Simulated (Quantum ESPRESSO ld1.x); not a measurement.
The numbers below are computed, except where a source is named.
The mean radii <r> (bohr) of the occupied orbitals of an atom or ion are listed with their occupations. Level of theory: scalar-relativistic Kohn-Sham, LDA (Slater exchange, Perdew-Zunger correlation), spin-polarised, spherical densities, point nucleus (ld1.x of Quantum ESPRESSO 7.5).

orbital  occ.      <r>
1s up       1  0.01197
1s down     1  0.01197
2s up       1  0.05023
2s down     1  0.05023
2p up       3  0.04812
2p down     3  0.04812
3s up       1   0.1300
3s down     1   0.1300
3p up       3   0.1364
3p down     3   0.1364
3d up       5   0.1247
3d down     5   0.1247
4s up       1   0.2792
4s down     1   0.2792
4p up       3   0.3050
4p down     3   0.3050
4d up       5   0.3151
4d down     5   0.3151
4f up       7   0.3048
4f down     7   0.3047
5s up       1   0.5658
5s down     1   0.5655
5p up       3   0.6434
5p down     3   0.6428
5d up       5   0.7435
5d down     5   0.7426
6s up       1    1.238
6p up       3    1.564
6p down     3    1.579
5f up       7    1.078
5f down     5    1.088
7s up       1    3.257
7s down     1    3.285
6f up       1    16.45

Name the element and its charge. Open shells, if any, are filled with parallel spins first.

Answer. Z = 100, fermium, charge 0: Fm in [Xe] 4f14 5d10 5f12 6s1 6p6 7s2 6f1. The 1s radius gives Z: for a bare nucleus <r> = (2 gamma + 1)/(2Z) with gamma = sqrt(1 - (Z/c)^2), 0.01184 bohr for Z = 100, and screening makes it slightly larger (0.01197 here). The occupations add up to 100, and the charge is Z minus that.

The run behind this needed 1.2 s (wall time) on one thread of Intel Xeon at 2.6 GHz. The host was shared with other jobs, which can slow a run.
